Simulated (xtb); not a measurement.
C₅H₉O₂, charge +1, singlet, geometry from GFN2-xTB of the parent state (a state made from the parent by changing its charge); GFN1-xTB in xtb.

Input for xtb:
```
$ xtb mol.xyz --gfn 1 --chrg 1 --uhf 0 --json

# file mol.xyz
16

C     -1.93226118    -0.87877838    -1.08309144
C     -1.16615806    -0.14511909    -0.07081910
C     -1.75632854     1.22564485     0.26526519
O      0.19073755     0.01307569    -0.54660046
C      1.17683098    -0.11673203     0.33964215
C      2.51978152     0.05901122    -0.32114520
O      1.00976696    -0.36191531     1.50618197
H     -1.44871035    -1.62616847    -1.67889592
H     -2.96093549    -0.64248765    -1.26083837
H     -1.08549622    -0.72327435     0.87341570
H     -1.76997595     1.85092644    -0.62406514
H     -2.77012522     1.10472935     0.63505391
H     -1.15615889     1.71025297     1.03154598
H      2.90572232    -0.92450228    -0.58295465
H      2.41993657     0.65210946    -1.22451736
H      3.21051858     0.52497187     0.37549431
```

It wrote (shortened):

```
   ID    Z sym.   atoms
    1    6 C      1-3, 5, 6
    2    8 O      4, 7
    3    1 H      8-16

           -------------------------------------------------
          |                Calculation Setup                |
           -------------------------------------------------

           -------------------------------------------------
          |                 G F N 1 - x T B                 |
           -------------------------------------------------

          ...................................................
          :                      SETUP                      :
          :.................................................:
          :  # basis functions                  46          :
          :  # atomic orbitals                  46          :
          :  # shells                           32          :
          :  # electrons                        40          :
          :  # halogen bonds                     0          :
          :  max. iterations                   250          :
          :  Hamiltonian                  GFN1-xTB          :
          :  restarted?                      false          :
          :  GBSA solvation                  false          :
          :  PC potential                    false          :
          :  electronic temp.          300.0000000     K    :
          :  accuracy                    1.0000000          :
          :  -> integral cutoff          0.2500000E+02      :
          :  -> integral neglect         0.1000000E-07      :
          :  -> SCF convergence          0.1000000E-05 Eh   :
          :  -> wf. convergence          0.2000000E-04 e    :
          :  Broyden damping             0.4000000          :
          :  net charge                          1          :
          :  unpaired electrons                  0          :
          ...................................................

 iter      E             dE          RMSdq      gap      omega  full diag
   1    -24.3101501 -0.243102E+02  0.778E+00    3.02       0.0  T
   2    -24.1841519  0.125998E+00  0.583E+00    0.49       1.0  T
   3    -24.3891588 -0.205007E+00  0.375E+00    3.61       1.0  T
   4    -24.4819140 -0.927553E-01  0.150E+00    2.33       1.0  T
   5    -24.5111026 -0.291886E-01  0.710E-01    1.55       1.0  T
   6    -24.3370592  0.174043E+00  0.234E+00    0.47       1.0  T
   7    -24.5168090 -0.179750E+00  0.504E-01    1.18       1.0  T
   8    -24.5189851 -0.217609E-02  0.406E-01    1.10       1.0  T
   9    -24.5211361 -0.215100E-02  0.295E-01    1.00       1.0  T
  10    -24.5228336 -0.169743E-02  0.176E-01    0.90       1.0  T
  11    -24.5237167 -0.883136E-03  0.543E-02    0.82       1.0  T
  12    -24.5238109 -0.941654E-04  0.647E-03    0.80       3.9  T
  13    -24.5238122 -0.135823E-05  0.135E-03    0.80      18.5  T
  14    -24.5238123 -0.440103E-07  0.639E-04    0.79      39.1  T
  15    -24.5238123 -0.120572E-07  0.181E-04    0.79     137.8  T
  16    -24.5238123 -0.106652E-08  0.199E-05    0.79    1255.2  T

   *** convergence criteria satisfied after 16 iterations ***

         :::::::::::::::::::::::::::::::::::::::::::::::::::::
         ::                     SUMMARY                     ::
         :::::::::::::::::::::::::::::::::::::::::::::::::::::
         :: total energy             -24.266267308835 Eh    ::
         :: gradient norm              0.062966095904 Eh/a0 ::
         :: HOMO-LUMO gap              0.794503681314 eV    ::
         ::.................................................::
         :: SCC energy               -24.523812273912 Eh    ::
         :: -> electrostatic           0.192831579557 Eh    ::
         :: repulsion energy           0.263085963462 Eh    ::
         :: dispersion energy         -0.005540998385 Eh    ::
         :: halogen bond corr.         0.000000000000 Eh    ::
         :: add. restraining           0.000000000000 Eh    ::
         :: total charge               1.000000000000 e     ::
         :::::::::::::::::::::::::::::::::::::::::::::::::::::

           -------------------------------------------------
          |                Property Printout                |
           -------------------------------------------------

    * Orbital Energies and Occupations

         #    Occupation            Energy/Eh            Energy/eV
      -------------------------------------------------------------
         1        2.0000           -1.0401249             -28.3032
       ...           ...                  ...                  ...
         8        2.0000           -0.8193087             -22.2945
         9        2.0000           -0.8037586             -21.8714
        10        2.0000           -0.7899174             -21.4947
        11        2.0000           -0.7832466             -21.3132
        12        2.0000           -0.7570137             -20.5994
        13        2.0000           -0.7461297             -20.3032
        14        2.0000           -0.7264290             -19.7671
        15        2.0000           -0.7102167             -19.3260
        16        2.0000           -0.7031698             -19.1342
        17        2.0000           -0.6983336             -19.0026
        18        2.0000           -0.6902160             -18.7817
        19        2.0000           -0.6874336             -18.7060
        20        2.0000           -0.6548668             -17.8198 (HOMO)
        21        0.0000           -0.6256694             -17.0253 (LUMO)
        22                         -0.4419543             -12.0262
        23                         -0.3464129              -9.4264
        24                         -0.3155214              -8.5858
        25                         -0.3073905              -8.3645
        26                         -0.2932422              -7.9795
        27                         -0.2905617              -7.9066
        28                         -0.2461982              -6.6994
        29                         -0.2377134              -6.4685
        30                         -0.2260886              -6.1522
        31                         -0.2213617              -6.0236
       ...                                ...                  ...
        46                          0.5432231              14.7819
      -------------------------------------------------------------
                  HL-Gap            0.0291975 Eh            0.7945 eV
             Fermi-level           -0.6402681 Eh          -17.4226 eV

  Mulliken/CM5 charges         n(s)   n(p)   n(d)
     1C     0.16729  0.06396   1.179  2.654  0.000
     2C     0.23454  0.19399   1.040  2.725  0.000
     3C    -0.08991 -0.23698   1.027  3.063  0.000
     4O    -0.39415 -0.47432   1.692  4.702  0.000
     5C     0.60341  0.65416   0.980  2.416  0.000
     6C    -0.09436 -0.23487   1.026  3.068  0.000
     7O    -0.44492 -0.49838   1.722  4.723  0.000
     8H     0.13862  0.19502   0.861  0.000  0.000
     9H     0.12903  0.18361   0.871  0.000  0.000
    10H     0.18420  0.25742   0.816  0.000  0.000
    11H     0.08946  0.14419   0.911  0.000  0.000
    12H     0.07764  0.13065   0.922  0.000  0.000
    13H     0.10034  0.15573   0.900  0.000  0.000
    14H     0.10714  0.16179   0.893  0.000  0.000
    15H     0.08685  0.14396   0.913  0.000  0.000
    16H     0.10483  0.16006   0.895  0.000  0.000

Wiberg/Mayer (AO) data.
largest (>0.10) Wiberg bond orders for each atom

 ---------------------------------------------------------------------------
     #   Z sym  total        # sym  WBO       # sym  WBO       # sym  WBO
 ---------------------------------------------------------------------------
     1   6 C    3.701 --     2 C    1.258     9 H    0.971     8 H    0.966
                             7 O    0.160    10 H    0.107
     2   6 C    3.897 --     1 C    1.258     3 C    0.932     4 O    0.889
                            10 H    0.785
     3   6 C    3.961 --    12 H    0.980    13 H    0.975    11 H    0.974
                             2 C    0.932
     4   8 O    2.204 --     5 C    1.072     2 C    0.889     7 O    0.116
     5   6 C    3.802 --     7 O    1.712     4 O    1.072     6 C    0.942
     6   6 C    3.970 --    15 H    0.977    16 H    0.966     5 C    0.942
                            14 H    0.938
     7   8 O    2.127 --     5 C    1.712     1 C    0.160     4 O    0.116
     8   1 H    0.986 --     1 C    0.966
     9   1 H    0.986 --     1 C    0.971
    10   1 H    0.975 --     2 C    0.785     1 C    0.107
    11   1 H    0.992 --     3 C    0.974
    12   1 H    0.992 --     3 C    0.980
    13   1 H    0.991 --     3 C    0.975
    14   1 H    0.989 --     6 C    0.938
    15   1 H    0.995 --     6 C    0.977
    16   1 H    0.989 --     6 C    0.966
 ---------------------------------------------------------------------------

Topologies differ in total number of bonds
Writing topology from bond orders to xtbtopo.mol

 dipole moment from electron density (au)
     X       Y       Z
  -1.8259  -0.5901  -1.5275  total (Debye):    6.234

           -------------------------------------------------
          | TOTAL ENERGY              -24.266267308835 Eh   |
          | GRADIENT NORM               0.062966095904 Eh/α |
          | HOMO-LUMO GAP               0.794503681314 eV   |
           -------------------------------------------------

normal termination of xtb
```
